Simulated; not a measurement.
`CN([SiH3])B[SiH3]` + `[CH3][AlH][OH]` → `BN(C)[SiH3]` + `[CH3][AlH][O][SiH3]`  (redistribution)

Program: an electronic-structure code. Geometries: PBE0-D4/def2-TZVP. ΔE: electronic, gas phase. CCSD(T)/CBS adds triple-zeta CCSD(T) − MP2 to the extrapolated MP2 energy (def2 sets, frozen cores). Functionals use def2-TZVPP. Each species was taken in one conformer, which may not be the lowest.

`CN([SiH3])B[SiH3]`:

Z-matrix (Å, degrees):
```
C
N 1 1.461
H 1 1.090 2 109.7
H 1 1.095 2 111.0 3 -120.0
H 1 1.095 2 111.0 3 120.0
Si 2 1.753 1 114.6 3 -179.4
B 2 1.397 1 121.4 3 0.6
H 6 1.487 2 109.2 1 -58.7
H 6 1.479 2 109.3 1 -179.7
H 6 1.487 2 109.2 1 59.3
Si 7 2.029 2 124.9 1 179.9
H 7 1.204 2 116.7 1 -0.1
H 11 1.493 7 112.6 2 -60.5
H 11 1.490 7 110.1 2 179.9
H 11 1.493 7 112.6 2 60.4
```

`[CH3][AlH][OH]`:

Cartesian coordinates in Å:
```
C -1.248 0.080 -0.204
Al 0.668 0.283 0.026
O 1.555 -1.090 0.496
H -1.797 0.709 0.505
H -1.569 -0.953 -0.055
H -1.563 0.394 -1.204
H 1.454 1.646 -0.195
H 2.500 -1.068 0.632
```

`BN(C)[SiH3]`:

```xyz
12

B     0.765   -1.241   -0.756
N     0.047   -0.202   -0.161
C    -1.321    0.113   -0.555
Si    0.727    0.805    1.100
H     1.887   -1.458   -0.396
H     0.246   -1.896   -1.616
H    -1.645   -0.570   -1.341
H    -2.007    0.017    0.292
H    -1.397    1.137   -0.933
H     0.710    2.226    0.658
H     2.109    0.365    1.387
H    -0.120    0.704    2.320
```

`[CH3][AlH][O][SiH3]`:

Cartesian coordinates in Å:
```
C 1.908 -1.098 0.179
Al 0.614 -0.304 -1.032
O -0.758 0.458 -0.410
Si -1.978 1.096 0.445
H 1.474 -1.338 1.153
H 2.739 -0.405 0.356
H 2.345 -2.010 -0.238
H 0.762 -0.301 -2.607
H -1.881 2.580 0.446
H -1.941 0.621 1.857
H -3.284 0.701 -0.148
```

(1) Is it downhill or uphill in electronic energy at CCSD(T)/CBS, and by how much? (An estimate is asked.)

(2) What do these levels give: PBE-D4, r2SCAN-D4, PBE, PBE0, MP2/def2-QZVPP, MP2/CBS(def2)? (An estimate is asked.)

Largest T1 diagnostic among the species: 0.013.

Answers

(1) The program gave: Downhill: ΔE = -1.33 eV.

(2) The calculation gave: PBE-D4 -1.06, r2SCAN-D4 -1.28, PBE -1.10, PBE0 -1.20, MP2/def2-QZVPP -1.41, MP2/CBS(def2) -1.40 eV.

From PBE to PBE0 (25 % exact exchange), in def2-TZVPP and without D4, ΔE moves by −0.11 eV. The D4 term adds +0.06 eV with B3LYP and +0.03 eV with PBE0; it sums over pairs of atoms, weighted by their polarisabilities, and B3LYP, whose exchange is more repulsive, gets the larger term. In def2-TZVPP, CCSD(T) changes the Hartree–Fock value by +0.40 eV (the triples alone add +0.06 eV) and MP2 changes it by +0.33 eV.

B3LYP here is the variant with VWN-RPA as its local correlation; programs differ in this.

Wall-clock times of runs on species here (8 to 15 atoms): PBE-D4/def2-TZVPP single point (4 runs), 1.4 to 4.5 s each on 2 to 4 threads; PBE0-D4/def2-TZVPP single point (4 runs), 1.6 to 6 s each on 2 to 4 threads; r2SCAN-D4/def2-TZVPP single point (4 runs), 2.1 to 9 s each on 2 to 4 threads; PBE0-D4/def2-TZVP relaxation (4 runs), 13 to 52 s each on 2 to 4 threads; CCSD(T)/def2-TZVPP single point (4 runs), 38 s to 11 min each on 2 to 4 threads; PBE0-D4/def2-TZVP vibrational analysis (3 runs), 98 s to 3.8 min each on 2 threads. The processor was AMD EPYC 9R45 (where recorded). Some hosts were shared with other jobs. The program was a development build.
